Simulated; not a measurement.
Reactions of `N#CS[SiH3]`.

Program: an electronic-structure code. Geometries: PBE0-D4/def2-TZVP. ΔE: electronic, gas phase. CCSD(T)/CBS is the MP2 limit (def2-TZVPP, def2-QZVPP) plus CCSD(T) − MP2 in def2-TZVPP, frozen cores. Functionals use def2-TZVPP. B3LYP here is the variant with VWN-RPA as its local correlation; programs differ in this. Elements past krypton have def2 core potentials. For In outer-core shells are correlated without core-valence functions, which leaves a few kJ/mol of doubt a bond. Each species was taken in one conformer, which may not be the lowest. Close contacts that the SMILES don't draw, and that count in the energies: S···B 2.08 Å in `B[SiH2]SC#N`.

| reaction | CCSD/CBS(def2) (kJ/mol) | MP2/CBS(def2) (kJ/mol) | r2SCAN-D4 (kJ/mol) | B3LYP-D4 (kJ/mol) |
| --- | --- | --- | --- | --- |
| `N#CS[SiH3]` + `CCO` → `CCOC#N` + `[SiH3]S` | 31 | 39 | 24 | 26 |
| `N#CS[SiH3]` + `BCB(O)F` → `B[SiH2]SC#N` + `CB(O)F` | 29 | 17 | 9 | 21 |
| `N#CS[SiH3]` + `CSB(C)O` → `C[SiH2]SC#N` + `CB(O)S` | -65 | -65 | -66 | -63 |
| `N#CS[SiH3]` + `[F][InH][Cl]` → `N#[C][In]([F])[Cl]` + `[SiH3]S` | -54 | -47 | -32 | -34 |

Give the CCSD(T)/CBS values in the same order. (An estimate is asked.)

The program gave: 33, 20, -64, -51 kJ/mol.

Largest T1 diagnostic: 0.016, for `N#[C][In]([F])[Cl]`.

Wall-clock times of runs on species here (4 to 12 atoms): PBE0-D4/def2-TZVPP single point (12 runs), 1 to 5 s each; PBE0-D4/def2-TZVP vibrational analysis (11 runs), 14 s to 3.9 min each. They ran on 2 to 4 threads of various AMD EPYC, Arm Neoverse and Intel Xeon processors (where recorded). Some hosts were shared, and the program was a development build.
